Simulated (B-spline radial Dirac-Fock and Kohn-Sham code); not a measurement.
# X-ray form factors of einsteinium in several charge states

Model: relativistic Hartree-Fock (Dirac-Fock) wave functions, averaged over the configuration. Program: a radial B-spline solver.

Configurations: Es⁹³⁺ [He] 2s2 2p2; Es⁹⁵⁺ [He] 2s2; Es⁹⁷⁺ 1s2; Es⁹⁸⁺ 1s1. The first column is f₀ of Es⁹³⁺, the others are differences from it.

| s (Å⁻¹) | Es⁹³⁺ | Δ Es⁹⁵⁺ | Δ Es⁹⁷⁺ | Δ Es⁹⁸⁺ |
| --- | --- | --- | --- | --- |
| 0 | 6.000 | -2.000 | -4.000 | -5.000 |
| 0.1 | 5.999 | -2.000 | -3.999 | -4.999 |
| 0.2 | 5.997 | -1.998 | -3.997 | -4.997 |
| 0.3 | 5.992 | -1.996 | -3.993 | -4.993 |
| 0.4 | 5.986 | -1.994 | -3.987 | -4.987 |
| 0.5 | 5.979 | -1.990 | -3.980 | -4.979 |
| 0.7 | 5.959 | -1.981 | -3.960 | -4.960 |
| 0.9 | 5.932 | -1.969 | -3.935 | -4.933 |
| 1.1 | 5.899 | -1.953 | -3.903 | -4.901 |
| 1.4 | 5.838 | -1.925 | -3.844 | -4.841 |

Values without a named source are computed, but for edge energies of neutral atoms, which are taken from tables.
